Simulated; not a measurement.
N+, 6 electrons, occupied as 1s1.75 2s2 2p2 3d0.25 (fractional occupations, a model configuration). All-electron calculation, scalar-relativistic Kohn-Sham, BP86, spin-polarised, spherical densities, finite nucleus; open shells are filled with parallel spins first; Fermi nuclear charge, rms radius 2.5582 fm. Program: a radial shooting solver on a logarithmic mesh with Libxc functionals.

Normalised radial functions P(r) = r R(r), r in bohr:

```
   r/bohr * 1s down, o 2s down, + 2p up (the largest magnitude, 1.89, reaches the edge; | marks zero, & curves that meet)
 0.009284                             +o  *
  0.01199                             +o    *
  0.01537                             + o    *
  0.01985                             + o      *
  0.02564                             +  o       *
  0.03312                             +  o         *
  0.04279                             +   o           *
  0.05483                             +    o             *
  0.07083                             |+   o                *
  0.09149                             |+    o                  *
   0.1182                             | +   o                   *
   0.1527                             |  +  o                    *
   0.1972                             |   &                     *
   0.2527                             | o  +                 *
   0.3264                            o|      +          *
   0.4217                         o   |        +   *
   0.5447                     o       |      *   +
   0.7036                 o           |   *       +
   0.9017                o            |*           +
    1.165                o            *           +
    1.505                   o         *        +
    1.944                      o      *      +
    2.511                         o   *   +
    3.217                            o* +
    4.156                             &+
    5.368                             &
    6.934                             &
    8.958                             &
    11.48                             &
    14.83                             &
    19.15                             &
```

1s down: eigenvalue -416.10 eV, 0 radial nodes, <r> = 0.227 bohr, 90 % of the charge inside 0.406 bohr. 2s down: eigenvalue -33.931 eV, 1 radial node at r = 0.313 bohr, <r> = 1.22 bohr, 90 % of the charge inside 1.93 bohr. 2p up: eigenvalue -26.206 eV, 0 radial nodes, <r> = 1.17 bohr, 90 % of the charge inside 1.95 bohr.

The run behind this needed 0.22 s of wall time on one thread (processor not recorded).
